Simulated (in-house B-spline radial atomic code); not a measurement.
Ionising Es2+ with different functionals

Computed with a radial B-spline atomic code at the basis-set limit: four-component Dirac-Coulomb Hamiltonian, Fermi nucleus of rms radius 5.85048 fm, spin-restricted, spherical fractional occupations for the functionals. The ionisation energy is the difference of two self-consistent energies, [Rn] 5f11 → [Rn] 5f10, without Breit or QED terms; ε is the level of the shell that loses the electron (mean over j). The electron is taken from both j subshells in proportion to 2j + 1, so the result is a j average, not the step between ground levels.

Hybrids are left out here: with spherical fractional occupations of an open shell their exact exchange keeps a self-interaction that integer-occupation calculations don't have.

```
           method  rung  ΔSCF (eV)  -ε(5f) (eV)
         LDA VWN5   LDA      26.32        19.10
 relativistic LDA   LDA      26.47        19.23
         LDA PW92   LDA      26.31        19.09
LDA exchange-only   LDA      24.66        17.52
              PBE   GGA          ?            ?
           PBEsol   GGA          ?            ?
             BLYP   GGA      25.86        18.67
             RPBE   GGA      25.98        18.76
             PW91   GGA      26.12        18.90
             BP86   GGA      26.12        18.90
             AM05   GGA      26.07        18.84
             OLYP   GGA      26.27        18.98
```

Q: What does PBEsol give?

A: ΔSCF 26.07 eV, and -ε(5f) = 18.84 eV.

Q: What does PBE give?

A: ΔSCF 26.04 eV, and -ε(5f) = 18.82 eV.

Q: How do they compare with the NIST value?

A: NIST lists 22.7 eV ± 0.4 (semi-empirical, ground level to ground level). Errors run from +1.96 to +3.77 eV. The correlated functionals all miss on the same side by more than they spread, so the cause is common to them (Breit-QED terms, spin polarisation, the choice among j levels, multiplet and fine-structure energies, or a listed next ion that isn't the cheapest removal here) and closeness doesn't rank the functionals.

Time and hardware: 12 timed runs behind this needed 4.3 to 4.7 s of wall time each (median 4.5 s), on one thread (processor not recorded).
